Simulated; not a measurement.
The thorium ion Th26+, configuration [Kr] 4d10 4f14 5s2 5p2. All-electron calculation, Dirac Kohn-Sham, relativistic LDA (MacDonald-Vosko exchange, VWN5 correlation), spin-unpolarised, spherical densities, finite nucleus; open shells fill j = l - 1/2 first; Fermi nuclear charge, rms radius 5.7848 fm. Program: a radial shooting solver on a logarithmic mesh with Libxc functionals.

Normalised radial functions P(r) = r R(r) (large component), r in bohr:

| r | 4d5/2 |
|---|---|
| 0.0007237 | 0.0000 |
| 0.0009424 | 0.0000 |
| 0.001227 | 0.0001 |
| 0.001598 | 0.0001 |
| 0.002064 | 0.0002 |
| 0.002688 | 0.0005 |
| 0.0035 | 0.0011 |
| 0.004557 | 0.0022 |
| 0.005934 | 0.0046 |
| 0.007726 | 0.0095 |
| 0.01006 | 0.0192 |
| 0.0131 | 0.0381 |
| 0.01706 | 0.0735 |
| 0.02204 | 0.1348 |
| 0.02869 | 0.2411 |
| 0.03736 | 0.4070 |
| 0.04865 | 0.6367 |
| 0.06335 | 0.8985 |
| 0.08249 | 1.0952 |
| 0.1074 | 1.0598 |
| 0.1399 | 0.6228 |
| 0.1821 | -0.2272 |
| 0.2352 | -1.1742 |
| 0.3063 | -1.7946 |
| 0.3989 | -1.7378 |
| 0.5194 | -1.1601 |
| 0.6763 | -0.5217 |
| 0.8806 | -0.1458 |
| 1.147 | -0.0222 |
| 1.493 | -0.0015 |
| 1.944 | 0.0000 |

4d5/2: eigenvalue -1281.4 eV, 1 radial node at r = 0.171 bohr, <r> = 0.370 bohr, 90 % of the charge inside 0.546 bohr.

Cost: the run behind this needed 0.14 s on one thread (processor not recorded).
